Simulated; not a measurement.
Reactions of C2H8S2Si, SMILES `[SiH3]CSCS`.

Calculated with an electronic-structure code (gas phase, PBE0-D4/def2-TZVP geometries, no zero-point term in ΔE). CBS: MP2 limit from def2 TZ/QZ plus the TZ coupled-cluster correction, frozen cores. This one scheme is used for every species. DFT in def2-TZVPP. Elements past krypton have def2 core potentials. For I, Sn outer-core shells are correlated without core-valence functions, which leaves a few kJ/mol of doubt a bond. One conformer a species, not always the lowest.

```csv
reaction,CCSD(T)/CBS(def2) (eV)
`[SiH3]CSCS` + HI → `[SiH3]I` + `CSCS`,-1.01
`[SiH3]CSCS` + `C1=CN1` → `[SiH3]C1=CN1` + `CSCS`,-0.45
`[SiH3]CSCS` + `COCN` → `COC(N)[SiH3]` + `CSCS`,?
`[SiH3]CSCS` + `CC(C)C` → `CC(C)CCS` + `[SiH3]CS`,?
`[SiH3]CSCS` + `NBO` → `OBNCS` + `[SiH3]CS`,0.29
`[SiH3]CSCS` + `OB(O)[SiH3]` → `OB([SiH3])O[SiH3]` + `CSCS`,-1.16
`[SiH3]CSCS` + `N=CO` → `O/C=N/[SiH3]` + `CSCS`,-0.61
`[SiH3]CSCS` + `[NH2][SnH2][OH]` → `[OH][SnH2][NH][SiH3]` + `CSCS`,-0.81
```

Question: Fill in the missing values. (An estimate is asked.)

Answer: The calculation gave: `[SiH3]CSCS` + `COCN` → `COC(N)[SiH3]` + `CSCS`: +0.18 eV; `[SiH3]CSCS` + `CC(C)C` → `CC(C)CCS` + `[SiH3]CS`: -0.09 eV.

Largest T1 diagnostic: 0.014, for `O/C=N/[SiH3]`.

Wall-clock times of runs on species here: PBE0-D4/def2-TZVP vibrational analysis (13 runs), 3.6 s to 3.7 min each. They ran on 2 to 4 threads of various Arm Neoverse and Intel Xeon processors (where recorded). Some shared hosts; development build.
